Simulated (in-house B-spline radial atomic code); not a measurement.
Successive ionisation energies of polonium; each step leads to the configuration of the next row (after the last: [Ar] 3d10 4s2 4p2). NIST's values go from ground level to ground level; the uncertainty of those that are theory runs from under 0.1 % in few-electron ions to several per cent in heavy many-electron ones. Computed with a radial B-spline atomic code at the basis-set limit: non-relativistic Hartree-Fock, average of the configuration, point nuclei.

This level leaves out relativity, spin-orbit splitting included, which matters for heavy ions.

```tsv
ion	configuration	ionisation energy (eV)	tabulated value (eV)	tabulated kind	computed minus tabulated (eV)	highest orbital	largest mean radius (bohr)
Po43+	[Kr] 4d5	2189.3	2177	tabulated theory	12.3	4d	0.37286
Po44+	[Kr] 4d4	2253.6	2281	tabulated theory	-27.4	4d	0.37124
Po45+	[Kr] 4d3	?	?	tabulated theory	?	?	?
Po46+	[Kr] 4d2	2384.0	2414	tabulated theory	-30.0	4d	0.36804
Po47+	[Kr] 4d1	2450.1	2480	tabulated theory	-29.9	4d	0.36646
Po48+	[Ar] 3d10 4s2 4p6	2698.6	2740	tabulated theory	-41.4	4p	0.36488
Po49+	[Ar] 3d10 4s2 4p5	2762.3	2803	tabulated theory	-40.7	4p	0.36353
Po50+	[Ar] 3d10 4s2 4p4	?	?	tabulated theory	?	?	?
Po51+	[Ar] 3d10 4s2 4p3	2891.1	2938	tabulated theory	-46.9	4p	0.36085
```

Question: Fill in the row of Po45+.

Answer: ionisation energy (eV): 2318.5; tabulated value (eV): 2345; computed minus tabulated (eV): -26.5; highest orbital: 4d; largest mean radius (bohr): 0.36963.

Question: Fill in the row of Po50+.

Answer: ionisation energy (eV): 2826.5; tabulated value (eV): 2873; computed minus tabulated (eV): -46.5; highest orbital: 4p; largest mean radius (bohr): 0.36218.

Timing: 10 timed runs behind this took 0.04 to 0.07 s of wall time each (median 0.05 s), on one thread (processor not recorded).
